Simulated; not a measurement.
Values are calculated unless marked as measured or tabulated.
Pt, 78 electrons, occupied as [Kr] 4d10 4f14 5s2 5p5 5d9 6s1 6d1 (not the ground configuration).

Level of theory: Dirac Kohn-Sham, XLYP, spin-unpolarised, spherical densities, finite nucleus; open shells are shared between the two j in proportion to 2j + 1; Fermi nuclear charge, rms radius 5.427 fm (a radial shooting solver on a logarithmic mesh with Libxc functionals).

Energy parts (hartree):
total: -18442.6554
kinetic: 21088.3176
electron-nucleus: -46329.8250
Hartree: 7157.5577
exchange-correlation: -358.7057

Orbitals (lengths in bohr, moments of r in powers of bohr; r(90%) holds 90 % of the orbital's charge):
orbital,occ.,eigenvalue (hartree),<r>,r(90%),small-component weight
1s1/2,2,-2877.349,0.01715,0.0313,8.75e-02
2s1/2,2,-505.4569,0.07170,0.112,2.00e-02
2p1/2,2,-484.6296,0.05906,0.0984,2.01e-02
2p3/2,4,-421.0678,0.06749,0.110,1.79e-02
3s1/2,2,-119.0205,0.1866,0.275,6.66e-03
3p1/2,2,-109.6353,0.1768,0.266,6.61e-03
3p3/2,4,-95.66394,0.1923,0.288,5.98e-03
3d3/2,4,-79.97572,0.1676,0.261,5.87e-03
3d5/2,6,-76.96396,0.1723,0.267,5.69e-03
4s1/2,2,-25.88237,0.4150,0.596,2.24e-03
4p1/2,2,-21.89457,0.4178,0.607,2.15e-03
4p3/2,4,-18.56604,0.4517,0.656,1.91e-03
4d3/2,4,-12.02036,0.4616,0.690,1.71e-03
4d5/2,6,-11.40126,0.4728,0.706,1.65e-03
5s1/2,2,-4.10073,0.9487,1.36,5.58e-04
4f5/2,6,-3.03793,0.5115,0.825,1.27e-03
4f7/2,8,-2.91068,0.5187,0.837,1.24e-03
5p1/2,1.66667,-2.81848,1.027,1.49,4.77e-04
5p3/2,3.33333,-2.25661,1.124,1.63,4.04e-04
5d3/2,3.6,-0.55392,1.536,2.38,2.22e-04
5d5/2,5.4,-0.49796,1.598,2.48,2.06e-04
6s1/2,1,-0.40786,2.641,3.89,7.31e-05
6d3/2,0.4,-0.02144,10.01,15.5,3.92e-06
6d5/2,0.6,-0.02085,10.22,15.8,3.82e-06

The highest occupied level is 6d5/2 at -0.567 eV. Summed over all electrons, <r^2> = 172.7 bohr^2, which gives a Langevin (diamagnetic) susceptibility term of -137 x 10^-6 cm^3/mol. The density falls to 0.001 e/bohr^3 at r = 4.13 bohr.

Run time: the calculation behind this took 0.2 s of wall time on one thread of Arm Neoverse V2. The host was shared with other jobs, which can slow a run.
